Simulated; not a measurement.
Reaction (redistribution): `C[SiH](O)CS` + `B[Si](O)(F)F` → `C[SiH](O)[Si](O)(F)F` + `BCS`

Program: an electronic-structure code. Geometries: PBE0-D4/def2-TZVP. ΔE: electronic, gas phase. CCSD(T)/CBS is the MP2 limit (def2-TZVPP, def2-QZVPP) plus CCSD(T) − MP2 in def2-TZVPP, frozen cores. Functionals use def2-TZVPP. B3LYP here is the variant with VWN-RPA as its local correlation; programs differ in this. One conformer a species, not always the lowest.

| level | ΔE (eV) |
| --- | --- |
| PBE-D4 | -0.18 |
| B3LYP-D4 | -0.12 |
| ωB97X-V | -0.09 |
| PBE | -0.20 |
| r2SCAN | -0.12 |
| HF/def2-TZVPP | -0.05 |
| SCS-MP2/def2-TZVPP | -0.02 |
| CCSD(T)/def2-TZVPP | -0.03 |

(1) What does CCSD(T)/CBS give? (Estimate.)

Largest T1 diagnostic among the species: 0.012.

Answers

(1) The calculation gave: -0.04 eV. The listed levels differ from it by -0.14, -0.08, -0.05, -0.16, -0.08, -0.01, 0.02, 0.01 eV.

From PBE to PBE0 (25 % exact exchange), in def2-TZVPP and without D4, ΔE moves by +0.05 eV.

CCSD(T)/CBS has its own doubt, a few kJ/mol and more with outer-core shells, so smaller differences from it don't rank the levels.

Wall times of runs on species here: PBE0-D4/def2-TZVP vibrational analysis (2 runs), 62 s to 1.7 min each. They ran on 2 threads of Arm Neoverse V1 or Arm Neoverse V2. Shared hosts; development build.
